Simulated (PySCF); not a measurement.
C4H9Si (doublet state).
Atom-mapped SMILES: `[CH2:1][C:2](=[CH2:3])[CH2:4][SiH3:5]` (hydrogens: H6, H7 on C1; H8, H9 on C3; H10, H11 on C4; H12, H13, H14 on Si5)

Cartesian coordinates in Å at the GFN2-xTB level; atoms count from 1:
```
atom  x, y, z in Å
C1    -1.5763   -1.0052   -0.1563
C2    -0.8284    0.0966    0.1945
C3    -1.2625    1.3768   -0.0692
C4     0.5084   -0.1030    0.8442
Si5    1.8862   -0.2189   -0.4694
H6    -2.5312   -0.8983   -0.6387
H7    -1.2342   -2.0034    0.0486
H8    -0.6764    2.2351    0.2052
H9    -2.2062    1.5553   -0.5525
H10    0.7197    0.7266    1.5193
H11    0.4974   -1.0145    1.4423
H12    1.6131   -1.3497   -1.3567
H13    1.9226    1.0207   -1.2464
H14    3.1669   -0.4185    0.2129
```

The hyperfine couplings belong to this conformer and change with its torsions.

Method: UKS B3LYP, pcH-1 on C H Si, non-relativistic, mean-field spin-orbit, GIAO in PySCF. Geometry: GFN2-xTB, one conformer, isolated molecule. The geometry wasn't refined by DFT: couplings that depend on bond lengths, twists or pyramidal angles can differ widely from those at the functional's own minimum. Stability of the SCF solution: not tested. ⟨S²⟩ is 0.778 where a pure state has 0.75.

Task: Predict the first-order ENDOR lines of C3, C1, C2, C4, H8, H7, H9, H6, H10/H11 and Si5 under fast tumbling at B = 347.1 mT (X band).

Result: ν± = |νn ± a/2|, one line for each electron-spin manifold; νn = |g_N| × 7.62259 MHz/T × B.

```
 nuclei  isotope      g_N  νn (MHz)  a_iso (MHz)  lower line (MHz)  upper line (MHz)
     C3      13C   1.4048      3.72        55.12             23.84             31.27
     C1      13C   1.4048      3.72        55.05             23.81             31.24
     C2      13C   1.4048      3.72       -48.36             20.46             27.90
     C4      13C   1.4048      3.72         4.56              1.44              6.00
     H8       1H   5.5857     14.78       -42.19              6.32             35.87
     H7       1H   5.5857     14.78       -42.15              6.30             35.85
     H9       1H   5.5857     14.78       -40.23              5.34             34.89
     H6       1H   5.5857     14.78       -40.19              5.31             34.87
H10/H11       1H   5.5857     14.78        -8.20             10.68             18.88
    Si5     29Si  -1.1106      2.94        20.01              7.07             12.94
```

The rows for 13C and 29Si, of low natural abundance, apply to labelled samples.

Task: Which pairs are centred on the nuclear Larmor frequency, and which on half the coupling?

Result: Centred on νn, since |a| < 2νn: C4 and H10/H11. Centred on |a|/2 and split by 2νn: C3, C1, C2, H8, H7, H9, H6 and Si5.

Task: At what field would the lower line of H6 fall to zero frequency?

Result: Where νn = |a|/2, that is B = 20.09 MHz/(5.5857 × 7.62259 MHz/T) = 472 mT, as far as first order holds there.

Couplings of abundant isotopes left out: H12/H13/H14 (1.5 MHz).

Means are taken over nuclei equivalent by connectivity, which assumes that they swap fast. H6 and H7 aren't averaged: C1 is flat or nearly so (angle sum 360°), and its turn about the short C1–C2 bond (1.38 Å) is taken as slow.

Largest spin populations (Mulliken): C3 (+0.69), C1 (+0.69) and C2 (-0.26). The positive populations add up to 1.40 and the negative ones to -0.40, together 2S = 1. The angles at C3 add up to 360.0°, so it is planar; its axial dipolar tensor and the negative couplings of its protons fit spin in a p orbital normal to that plane.

Timing: the PySCF run behind this (14 atoms in its input) needed 31 s (wall time) on one thread of AMD EPYC 7B13, with a peak memory of 0.86 GiB. The host was shared with other jobs.
